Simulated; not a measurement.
The numbers below are computed, except where a source is named.
Problem. All-electron atom: Po0.25+ in [Xe] 4f14 5d10 6s1.75 6p4 (fractional occupations, a model configuration). Code: a radial shooting solver on a logarithmic mesh with Libxc functionals. Model: Dirac Kohn-Sham, PBEsol, spin-unpolarised, spherical densities, finite nucleus; open shells fill j = l - 1/2 first; Fermi nuclear charge, rms radius 5.5628 fm. Some entries of the table are withheld. Estimate them.

orbital  occ.  eigenvalue (hartree)  <r^2> (bohr^2)  r(max) (bohr)
1s1/2       2             -3417.886       0.0003359       0.009483
2s1/2       2             -616.4209        0.005022        0.05550
2p1/2       2             -592.8904        0.003518        0.04041
2p3/2       4             -502.6787        0.004696        0.04836
3s1/2       2             -149.6289         0.03251         0.1562
3p1/2       2             -138.9030         0.02946         0.1453
3p3/2       4             -118.6375         0.03574         0.1613
3d3/2       4                   (1)         0.02716         0.1249
3d5/2       6                   (2)         0.02886         0.1293
4s1/2       2             -34.82908          0.1548         0.3502
4p1/2       2             -30.13111             (3)         0.3472
4p3/2       4             -25.09990             (4)         0.3794
4d3/2       4             -17.43794          0.1922         0.3697
4d5/2       6             -16.49891          0.2025         0.3794
4f5/2       6              -6.53029          0.2162         0.3323
5s1/2       2              -6.35698          0.7350         0.7540
4f7/2       8              -6.31058          0.2223         0.3367
5p1/2       2              -4.69901          0.8313         0.7866
5p3/2       4              -3.69869           1.010         0.8621
5d3/2       4                   (5)           1.532         0.9820
5d5/2       6                   (6)           1.643          1.011
6s1/2    1.75              -0.68554           4.746          1.788
6p1/2       2              -0.33702           7.180          2.086
6p3/2       2              -0.24408           9.515          2.374

Solution. 
(1) 3d3/2 eigenvalue (hartree): -100.9830
(2) 3d5/2 eigenvalue (hartree): -96.70151
(3) 4p1/2 <r^2> (bohr^2): 0.1563
(4) 4p3/2 <r^2> (bohr^2): 0.1868
(5) 5d3/2 eigenvalue (hartree): -1.35909
(6) 5d5/2 eigenvalue (hartree): -1.23231

Time and hardware: the run behind this took 0.22 s on one thread (processor not recorded).
